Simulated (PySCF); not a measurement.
Order these species by their calculated properties.

Each SMILES stands for a single optimised conformer of the isolated species, non-relativistic unless stated; the electronic structure was computed with PySCF and density fitting.

The conformers computed, where there is a choice (atom-mapped SMILES and torsion angles):
- `[CH2:1]=[C:2]([F:3])[CH2:4][CH2:5][SiH3:6]`: C1–C2–C4–C5 -106°, C2–C4–C5–Si6 -179°
- `[NH2:1][C@@H:2]1[C@H:3]2[CH2:4][C@@H:5]12`: H–N1–C2–C3 -90°, H–N1–C2–C3 31°
- `[CH2:1]=[CH:2][CH2:3][Si@H:4]([CH3:5])[F:6]`: C1–C2–C3–Si4 107°, C2–C3–Si4–C5 -64°
- `[NH2:1][C@H:2]1[C@H:3]2[CH2:4][C@@H:5]12`: H–N1–C2–C3 -155°, H–N1–C2–C3 85°
- `[CH3:1][CH2:2][CH2:3][C:4]#[N:5]`: C1–C2–C3–C4 -64°
- `[CH2:1]=[C:2]([CH3:3])[SiH2:4][CH2:5][F:6]`: C1–C2–Si4–C5 120°, C2–Si4–C5–F6 67°

The conformers of `F[C@H]1CC[SiH2]C1` aren't listed.

Question: Rank by static isotropic polarisability, highest first (wB97X-D/def2-SVPD at GFN2-xTB geometries).
A. `C=C(F)CC[SiH3]`
B. `F[C@H]1CC[SiH2]C1`
C. `N[C@@H]1[C@H]2C[C@@H]12`
D. `C[C@@H]1C[SiH2][C@H]1F`

Answer: A (77.9 au), D (73.0 au), B (71.3 au), C (52.3 au).

Question: Rank by lowest triplet excitation (Tamm–Dancoff), lowest first (TDA wB97X-D/def2-SVPD at GFN2-xTB geometries).
A. `F[C@H]1CC[SiH2]C1`
B. `C=CC[Si@H](C)F`
C. `C=C(F)CC[SiH3]`
D. `N[C@H]1[C@H]2C[C@@H]12`
E. `N[C@@H]1[C@H]2C[C@@H]12`

Answer: B (4.46 eV), C (4.62 eV), E (6.33 eV), D (6.64 eV), A (7.50 eV).

Question: Rank by HOMO–LUMO gap, lowest first (wB97X-D/def2-SVPD at GFN2-xTB geometries).
A. `CCCC#N`
B. `C[C@@H]1C[SiH2][C@H]1F`
C. `F[C@H]1CC[SiH2]C1`
D. `C=CC[Si@H](C)F`
E. `N[C@H]1[C@H]2C[C@@H]12`
F. `N[C@@H]1[C@H]2C[C@@H]12`

Answer: D (10.88 eV), F (11.21 eV), B (11.33 eV), E (11.57 eV), C (12.36 eV), A (13.26 eV).

Question: Rank by smallest rotational constant, lowest first (GFN2-xTB).
A. `N[C@H]1[C@H]2C[C@@H]12`
B. `C[C@@H]1C[SiH2][C@H]1F`
C. `C=C(F)CC[SiH3]`
D. `C=CC[Si@H](C)F`
E. `CCCC#N`

Answer: C (1.064 GHz), D (1.339 GHz), B (1.688 GHz), E (2.774 GHz), A (4.508 GHz).

Q: By how much do the two ends of that ranking differ?

A: By 3.444 GHz, between `N[C@H]1[C@H]2C[C@@H]12` and `C=C(F)CC[SiH3]`.

Question: Rank by HOMO energy, highest first (wB97X-D/def2-SVPD at GFN2-xTB geometries).
A. `[C@@H]12[C@@H]([C@@H]1N)C2`
B. `CCCC#N`
C. `[SiH3]CCC(F)=C`
D. `C=C(C)[SiH2]CF`
E. `N[C@@H]1[C@H]2C[C@@H]12`

Answer: E (-8.59 eV), A (-8.96 eV), C (-9.31 eV), D (-9.42 eV), B (-11.25 eV).

Q: By how much do the two ends of that ranking differ?

A: By 2.66 eV, between `N[C@@H]1[C@H]2C[C@@H]12` and `CCCC#N`.

Question: Rank by dipole moment, lowest first (wB97X-D/def2-SVPD at GFN2-xTB geometries).
A. `C=C(F)CC[SiH3]`
B. `N[C@@H]1[C@H]2C[C@H]21`
C. `C(CC#N)C`
D. `C=CC[Si@H](C)F`
E. `C[C@@H]1C[SiH2][C@H]1F`

Answer: A (1.32 D), B (1.47 D), D (1.68 D), E (2.00 D), C (4.11 D).

Cost: 8 timed runs behind this (TDDFT wB97X-D/def2-SVPD; inputs of 12 to 15 atoms) took 13 to 73 s of wall time each (median 42 s), on one thread of Arm Neoverse N1 or Arm Neoverse V1 (where recorded). Some hosts were shared with other jobs.
